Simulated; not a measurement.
Basis-set extrapolation for C3H9Si+ (`C[Si+](C)C`) (PBE0-D4/def2-TZVP geometry, frozen core, the Gaussian-basis code of the program). Multiplicity 1, RHF reference.

|  | cc-pV(T+d)Z | cc-pV(Q+d)Z |
| --- | --- | --- |
| HF | -407.609381 | -407.620147 |
| MP2 correlation | -0.631693 | -0.671963 |
| CCSD(T) correlation | -0.709163 | -0.744355 |

Energies in hartree. Use E(X) = E(∞) + A·exp(−5.46·√X) for Hartree–Fock and E(X) = E(∞) + B·X^(−3.05) for correlation, with X = 3 and 4.

Problem. What is the CCSD(T) energy at the basis-set limit?

Solution. HF limit: -407.620147 + (-0.010766) × 0.30130 = -407.62339. Correlation limit: -0.744355 + (-0.035192) × 0.71189 = -0.76941. Total: -408.39280 hartree, 46.6 kcal/mol below CCSD(T)/cc-pV(T+d)Z.

Wall time of a run on this molecule: PBE0-D4/def2-TZVP vibrational analysis, 8.2 min. It ran on 2 threads (processor not recorded). Development build of the program.
